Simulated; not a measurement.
**Molecular dynamics of C2H9ClN2Si**

Input file:

```yaml
crystal:
  periodic: [false, false, false]
  atoms:
    - { symbol: Si, position_ang: [0.075327, -0.017224, -0.154254] }
    - { symbol: Cl, position_ang: [0.436643, -0.022132, 1.968346] }
    - { symbol: H, position_ang: [1.328411, 0.235854, -0.85209] }
    - { symbol: "N", position_ang: [-1.060036, 1.248438, -0.632762] }
    - { symbol: H, position_ang: [-1.96524, 1.220467, -0.082006] }
    - { symbol: H, position_ang: [-0.669747, 2.220012, -0.462027] }
    - { symbol: "N", position_ang: [-0.495963, -1.654122, -0.513611] }
    - { symbol: C, position_ang: [-1.732624, -2.110795, 0.233039] }
    - { symbol: H, position_ang: [-1.606994, -1.870713, 1.311673] }
    - { symbol: H, position_ang: [-2.682912, -1.641575, -0.131757] }
    - { symbol: H, position_ang: [-1.838572, -3.214046, 0.125788] }
    - { symbol: C, position_ang: [-0.609541, -1.966668, -1.993114] }
    - { symbol: H, position_ang: [-1.466837, -1.452243, -2.498758] }
    - { symbol: H, position_ang: [0.329658, -1.665641, -2.506501] }
    - { symbol: H, position_ang: [-0.746174, -3.064013, -2.124067] }
basis:
  gaussian: { orbitals: STO-3G }
hamiltonian:
  xc: blyp
  dispersion: d4
md:
  timestep: 0.5
  n_steps: 300
  ensemble: nvt_nose_hoover
  temperature: 300.0
  initial_velocities: maxwell_boltzmann
  seed: 13287
  nose_hoover: { tau: 300.0, chain_length: 3 }
```

Run as:

```bash
$ dft run input.yaml --threads 1 --pin off --max-ram 2048MiB --backend cpu --events-out ev --progress --plain --runs-dir out
```

It starts from a relaxed structure.

Output, in part (step lines, the closing report, with atoms numbered from 0):

```
md step     0: t =     0.00 fs  T =   300.0 K  F+E_penalty+E_count = -25305.41387968 eV  E_kin = 0.504114 eV  conserved = -25304.90976569 eV  (23 SCF iters)
[... lines left out ...]
Total energy: -25305.19062741 eV, -929.9486030832 hartree
Atom 0 at     0.108949     0.034720    -0.194376 Å, force    -0.277291    -0.203082     0.375393 eV/Å
Atom 1 at     0.379925    -0.115859     1.951993 Å, force     0.263854     0.504572    -0.074602 eV/Å
Atom 2 at     1.350209     0.349855    -0.892932 Å, force    -0.074100     0.127553     0.068411 eV/Å
Atom 3 at    -1.135776     1.175599    -0.669550 Å, force     0.064522    -0.961066     0.052913 eV/Å
Atom 4 at    -2.057180     1.175830    -0.159534 Å, force     0.162353    -0.133412     0.056960 eV/Å
Atom 5 at    -0.834422     2.156851    -0.763402 Å, force     0.294705     1.029855    -0.080901 eV/Å
Atom 6 at    -0.376270    -1.663957    -0.473172 Å, force    -0.104762     0.023712     0.194265 eV/Å
Atom 7 at    -1.664384    -1.938299     0.310071 Å, force     0.682604    -1.065712     1.376689 eV/Å
Atom 8 at    -1.467879    -1.688186     1.401215 Å, force    -0.112249    -0.059625    -0.886599 eV/Å
Atom 9 at    -2.530529    -1.347418    -0.028208 Å, force    -0.598667     0.110316    -0.337278 eV/Å
Atom 10 at    -1.902283    -3.042992     0.292525 Å, force    -0.006121     0.656620    -0.332794 eV/Å
Atom 11 at    -0.623361    -1.956588    -1.941717 Å, force    -0.975361     1.237880    -0.189119 eV/Å
Atom 12 at    -1.481483    -1.327381    -2.344796 Å, force     0.167647    -0.696807     0.079760 eV/Å
Atom 13 at     0.241887    -1.657155    -2.551470 Å, force     0.637808    -0.187041    -0.075385 eV/Å
Atom 14 at    -0.838017    -3.029009    -2.061210 Å, force    -0.124942    -0.383763    -0.227713 eV/Å
Dipole moment:    -0.307608     0.385322    -0.525297 e Å
```

The steps, from the saved trajectory:

```tsv
time (fs)	T (K)	potential energy less start (eV)	conserved less start (meV/atom)
0	300	0.000	0.00
5	218	0.138	0.04
10	220	0.135	0.02
15	173	0.215	0.05
20	173	0.214	0.03
25	112	0.317	0.06
30	152	0.250	0.03
35	106	0.328	0.07
40	138	0.275	0.04
45	127	0.294	0.06
50	163	0.233	0.04
55	138	0.277	0.06
60	151	0.255	0.05
65	107	0.330	0.07
70	133	0.287	0.05
75	119	0.311	0.07
80	138	0.280	0.07
85	139	0.281	0.09
90	172	0.227	0.09
95	163	0.242	0.10
100	185	0.208	0.10
105	172	0.232	0.10
110	173	0.231	0.10
115	154	0.265	0.10
120	161	0.255	0.09
125	137	0.298	0.10
130	142	0.291	0.10
135	161	0.261	0.10
140	175	0.240	0.10
145	169	0.254	0.11
150	188	0.224	0.10
```

All steps were run. The conserved energy stayed within 0.14 meV per atom of its start (net change 0.1 meV per atom), so the integration is sound. The mean temperature of the second half is 45 % below the set value. A run of 0.15 ps of so small a system gives no equilibrium averages. Limits of this set-up: minimal basis.

The same pairs are bonded in the first frame and the last. Pairs count as bonded within 1.25 times the sum of covalent radii (0.12 Å more for H–H).

Last frame:

```xyz
15
Properties=species:S:1:pos:R:3
Si 0.109 0.035 -0.194
Cl 0.380 -0.116 1.952
H 1.350 0.350 -0.893
N -1.136 1.176 -0.670
H -2.057 1.176 -0.160
H -0.834 2.157 -0.763
N -0.376 -1.664 -0.473
C -1.664 -1.938 0.310
H -1.468 -1.688 1.401
H -2.530 -1.347 -0.028
H -1.902 -3.043 0.292
C -0.623 -1.957 -1.942
H -1.482 -1.327 -2.345
H 0.242 -1.657 -2.551
H -0.838 -3.029 -2.061
```

Time of the run: 19 min on 1 thread of Arm Neoverse V1 (shared host), peak memory 0.1 GiB.
